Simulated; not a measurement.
Results of a calculation; reference values are marked as such.
Species: La3+. Configuration: [Xe] (the NIST ground configuration).

Code: a radial shooting solver on a logarithmic mesh with Libxc functionals. Model: Dirac Kohn-Sham, LDA (Slater exchange, Perdew-Wang correlation), spin-unpolarised, spherical densities, finite nucleus; Fermi nuclear charge, rms radius 4.855 fm.

Energy parts (hartree):
part                       energy
total                  -8489.3764
kinetic                 9082.0698
electron-nucleus      -20613.0688
Hartree                 3238.3719
exchange-correlation    -196.7493

Orbitals (lengths in bohr, moments of r in powers of bohr):
[
 {"orbital": "1s1/2", "occ.": "2", "eigenvalue (hartree)": "-1422.153", "<r>": "0.02509", "<1/r>": "61.96"},
 {"orbital": "2s1/2", "occ.": "2", "eigenvalue (hartree)": "-227.0792", "<r>": "0.1071", "<1/r>": "14.58"},
 {"orbital": "2p1/2", "occ.": "2", "eigenvalue (hartree)": "-214.3201", "<r>": "0.08994", "<1/r>": "14.57"},
 {"orbital": "2p3/2", "occ.": "4", "eigenvalue (hartree)": "-199.1579", "<r>": "0.09604", "<1/r>": "13.24"},
 {"orbital": "3s1/2", "occ.": "2", "eigenvalue (hartree)": "-49.23443", "<r>": "0.2852", "<1/r>": "5.246"},
 {"orbital": "3p1/2", "occ.": "2", "eigenvalue (hartree)": "-43.84102", "<r>": "0.2749", "<1/r>": "5.162"},
 {"orbital": "3p3/2", "occ.": "4", "eigenvalue (hartree)": "-40.88739", "<r>": "0.2870", "<1/r>": "4.833"},
 {"orbital": "3d3/2", "occ.": "4", "eigenvalue (hartree)": "-31.39939", "<r>": "0.2579", "<1/r>": "4.698"},
 {"orbital": "3d5/2", "occ.": "6", "eigenvalue (hartree)": "-30.76672", "<r>": "0.2617", "<1/r>": "4.615"},
 {"orbital": "4s1/2", "occ.": "2", "eigenvalue (hartree)": "-10.61626", "<r>": "0.6544", "<1/r>": "2.174"},
 {"orbital": "4p1/2", "occ.": "2", "eigenvalue (hartree)": "-8.63106", "<r>": "0.6746", "<1/r>": "2.071"},
 {"orbital": "4p3/2", "occ.": "4", "eigenvalue (hartree)": "-7.99756", "<r>": "0.7020", "<1/r>": "1.962"},
 {"orbital": "4d3/2", "occ.": "4", "eigenvalue (hartree)": "-4.73608", "<r>": "0.7620", "<1/r>": "1.743"},
 {"orbital": "4d5/2", "occ.": "6", "eigenvalue (hartree)": "-4.62611", "<r>": "0.7718", "<1/r>": "1.717"},
 {"orbital": "5s1/2", "occ.": "2", "eigenvalue (hartree)": "-2.27272", "<r>": "1.538", "<1/r>": "0.8666"},
 {"orbital": "5p1/2", "occ.": "2", "eigenvalue (hartree)": "-1.71888", "<r>": "1.706", "<1/r>": "0.7729"},
 {"orbital": "5p3/2", "occ.": "4", "eigenvalue (hartree)": "-1.61947", "<r>": "1.777", "<1/r>": "0.7365"}
]

The highest occupied level is 5p3/2 at -44.068 eV. The density falls to 0.001 e/bohr^3 at r = 3.50 bohr. The electron density at the nucleus is 3.502e+05 e/bohr^3. Summed over all electrons, <r^2> = 38.80 bohr^2, which gives a Langevin (diamagnetic) susceptibility term of -30.7 x 10^-6 cm^3/mol. For comparison, the ionisation energy in NIST's Atomic Spectra Database is 50.0 eV (semi-empirical). In exact Kohn-Sham theory the highest level is minus the ionisation energy, but local and semilocal functionals leave it too shallow, through self-interaction and a potential that decays too fast; potentials with the right tail come closer.

The calculation behind this took 0.13 s on one thread (processor not recorded).
